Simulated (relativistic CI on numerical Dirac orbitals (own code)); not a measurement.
**Radial parameters of Rn²⁴⁺**

Calculated at this level of theory: Dirac-Coulomb-Breit CI, separate exchange-only KLI orbitals for each configuration, QED by a radiative potential, unscaled Slater integrals (own radial code, finite nucleus).

Slater integrals F^k, G^k are unscaled and averaged over j, outside the closed core [Kr] 4d10; ζ comes from projecting the Hamiltonian with its Breit term on Σ l·s of the shell.

- 4f14 5s 5p: G^1(5s,5p) = 180050, ζ(5p) = 239010 cm⁻¹; <r>(5s) = 0.7024, <r^2>(5s) = 0.5494, <r>(5p) = 0.7571, <r^2>(5p) = 0.6403 (bohr units).
- 4f14 5s 5d: G^2(5s,5d) = 120820, ζ(5d) = 26163 cm⁻¹; <r>(5s) = 0.7023, <r^2>(5s) = 0.5492, <r>(5d) = 0.829, <r^2>(5d) = 0.7714 (bohr units).
- 4f13 5s2 5p: ζ(4f) = 16316, F^2(4f,5p) = 106450, G^2(4f,5p) = 34233, G^4(4f,5p) = 31588, ζ(5p) = 244110 cm⁻¹; <r>(4f) = 0.3867, <r^2>(4f) = 0.174, <r>(5p) = 0.7533, <r^2>(5p) = 0.6339 (bohr units).

In this model ζ of a weakly bound d, f or g electron outside closed shells comes out too small, for d by up to a factor of two or three and at times with the wrong sign; that of an outer p electron is too small as well.

Averages of the first 10 configurations, taken without configuration mixing, which lowers the lowest level and can move excited configurations by several eV; other configurations of the list can lie among them:

| Configuration | Parity | States | Average energy above the lowest level (eV) |
| --- | --- | --- | --- |
| 4f14 5s2 | even | 1 | 1.1 |
| 4f14 5s 5p | odd | 12 | 82.3 |
| 4f14 5s 5d | even | 20 | 191.0 |
| 4f13 5s2 5p | even | 84 | 158.5 |
| 4f14 5s 5f | odd | 28 | 300.1 |
| 4f14 5p 5d | odd | 60 | 275.9 |
| 4f14 5s 5g | even | 36 | 389.4 |
| 4f13 5s2 5d | odd | 140 | 270.0 |
| 4f14 5p2 | even | 15 | 169.8 |
| 4f13 5p3 | even | 280 | 333.6 |

Cost: the calculation behind this took 2.5 s on one thread of Arm Neoverse V2. The host was shared with other jobs, which can slow a run.
